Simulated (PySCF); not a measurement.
Two species compared at the same levels of theory.

First species: C6H6F2O.
Z-matrix (Å and degrees, GFN2-xTB geometry), rows numbered from 1:
```
C 
C   1  1.3208
C   2  1.4855  1  123.93
C   3  1.4755  2  119.71  1   -42.94
O   4  1.1848  3  127.77  2   167.53
F   4  1.3585  3  113.02  2   -14.75
C   3  1.5296  2  118.19  1   105.03
C   7  1.4774  3   61.04  2   108.01
F   8  1.3528  3  117.16  7   109.61
H   1  1.0753  2  121.13  3  -179.39
H   1  1.0769  2  122.45  3     1.49
H   2  1.0811  1  120.92  3   177.77
H   7  1.0789  3  117.20  8   108.73
H   7  1.0789  3  116.02  8  -108.82
H   8  1.0831  3  119.45  7  -111.95
```

Second species: C₄H₁₁ClSi₂.
SMILES: `C=CCC[SiH2][SiH2]Cl`

Levels: wB97X-D/def2-SVPD for dipole moment, HOMO energy, LUMO energy, HOMO–LUMO gap, static isotropic polarisability and electronic spatial extent ⟨r²⟩ about the centre of nuclear charge; TDDFT wB97X-D/def2-SVPD for lowest singlet excitation; TDA wB97X-D/def2-SVPD for lowest triplet excitation (Tamm–Dancoff); GFN2-xTB for rotational constant A and rotational constant C. Geometries: GFN2-xTB. Each species is one conformer at its optimised geometry, gas phase, non-relativistic unless stated. Electronic properties by PySCF.

The conformers computed, where there is a choice (atom-mapped SMILES and torsion angles):
- `[CH2:1]=[CH:2][C@@:3]1([C:4](=[O:5])[F:6])[CH2:7][C@H:8]1[F:9]`: C1–C2–C3–C4 -43°, C2–C3–C4–O5 168°
- `[CH2:1]=[CH:2][CH2:3][CH2:4][SiH2:5][SiH2:6][Cl:7]`: C1–C2–C3–C4 -115°, C2–C3–C4–Si5 179°, C3–C4–Si5–Si6 -179°, C4–Si5–Si6–Cl7 -178°

Values for the first species:

- Dipole moment: 2.18 D
- HOMO energy: -9.67 eV
- LUMO energy: 0.98 eV
- HOMO–LUMO gap: 10.65 eV
- Lowest singlet excitation: 6.00 eV
- Lowest triplet excitation (Tamm–Dancoff): 4.39 eV
- Static isotropic polarisability: 71.8 au
- Electronic spatial extent ⟨r²⟩ about the centre of nuclear charge: 1111 bohr²
- Rotational constant A: 2.132 GHz
- Rotational constant C: 1.061 GHz

Estimate the same properties for the second species, and the change in each.

```csv
property,first,second,second less first
dipole moment,2.18 D,1.98 D,-0.20 D
HOMO energy,-9.67 eV,-9.37 eV,+0.30 eV
LUMO energy,0.98 eV,1.05 eV,+0.07 eV
HOMO–LUMO gap,10.65 eV,10.42 eV,-0.23 eV
lowest singlet excitation,6.00 eV,6.40 eV,+0.40 eV
lowest triplet excitation (Tamm–Dancoff),4.39 eV,4.63 eV,+0.24 eV
static isotropic polarisability,71.8 au,119.5 au,+47.7 au
electronic spatial extent ⟨r²⟩ about the centre of nuclear charge,1111 bohr²,2753 bohr²,+1642 bohr²
rotational constant A,2.132 GHz,6.488 GHz,+4.356 GHz
rotational constant C,1.061 GHz,0.383 GHz,-0.678 GHz
```

On the first: The principal polarisabilities are 58.7, 71.3 and 85.2 au; their mean is the isotropic value. The 8 singlets span 6.00 to 8.19 eV, and their oscillator strengths add up to 0.52.

On the second: The polarisability is 17.71 Å³ as a volume (1 au = 0.148185 Å³), or 1.49 au for each of the 80 electrons. The vertical singlet–triplet gap S1 − T1 is 1.77 eV (TDDFT singlet less Tamm–Dancoff triplet).

Timing: of two timed runs behind this (TDDFT wB97X-D/def2-SVPD; inputs of 15 to 18 atoms), the shorter took 47 s of wall time and the longer 53 s, on one thread of Arm Neoverse V1 or Arm Neoverse V2. The hosts were shared with other jobs.
